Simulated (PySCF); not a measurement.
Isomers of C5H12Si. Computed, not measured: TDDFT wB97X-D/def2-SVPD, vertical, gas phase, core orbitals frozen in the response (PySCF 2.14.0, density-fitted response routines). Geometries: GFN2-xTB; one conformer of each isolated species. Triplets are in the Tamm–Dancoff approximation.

A. `C=C([SiH3])C(C)C`
B. `C[C@@H]1C[SiH2][C@@H]1C`
C. `CC[C@@H]1CC[SiH2]1`

Lowest singlet levels (six at most, fewer where fewer were computed) with oscillator strengths:

1. 6.74 eV (f 0.001); 6.81 eV (f 0.273); 7.41 eV (f 0.018); 7.81 eV (f 0.002); 7.89 eV (f 0.001); 7.97 eV (f 0.000); T1 4.32 eV
2. 6.88 eV (f 0.046); 7.18 eV (f 0.070); 7.39 eV (f 0.018); 7.78 eV (f 0.011); 7.97 eV (f 0.002); 8.16 eV (f 0.079); T1 6.20 eV
3. 6.95 eV (f 0.043); 7.30 eV (f 0.063); 7.44 eV (f 0.021); 7.82 eV (f 0.012); 7.96 eV (f 0.010); 8.09 eV (f 0.060); T1 6.28 eV

Question: Which spectrum belongs to which structure?

Answer: 1 = A, 2 = C, 3 = B.
- A: S1 at 6.74 eV, HOMO-1→LUMO (94%); Löwdin shares by element: HOMO carbon 73% or more, silicon 6% (atoms not listed hold the other 21%); LUMO carbon 58% or more, silicon 13%, hydrogen 5% or more (atoms not listed hold the other 24%); HOMO -9.32 and LUMO 1.51 eV.
- B: S1 at 6.95 eV, HOMO→LUMO (84%), HOMO-1→LUMO (9%); Löwdin shares by element: HOMO carbon 51% or more, silicon 21% (atoms not listed hold the other 28%); LUMO silicon 36%, hydrogen 23% or more, carbon 10% or more (atoms not listed hold the other 32%); HOMO -9.30 and LUMO 2.06 eV.
- C: S1 at 6.88 eV, HOMO→LUMO (74%), HOMO-1→LUMO (19%); Löwdin shares by element: HOMO carbon 51% or more, silicon 21% (atoms not listed hold the other 28%); LUMO silicon 33%, hydrogen 22% or more, carbon 10% or more (atoms not listed hold the other 34%); HOMO -9.29 and LUMO 1.93 eV.
A and C have S1 within 0.15 eV of each other; their strongest listed levels stand at 6.81 eV (f 0.273) and 8.16 eV (f 0.079).
B and C have S1 within 0.07 eV of each other; their strongest listed levels stand at 7.30 eV (f 0.063) and 8.16 eV (f 0.079).

Timing: 3 timed runs behind this (TDDFT wB97X-D/def2-SVPD; inputs of 18 atoms) took 75 s to 2.2 min of wall time each, on one thread of Arm Neoverse N1 or Intel Xeon at 2.5 GHz. The hosts were shared with other jobs.
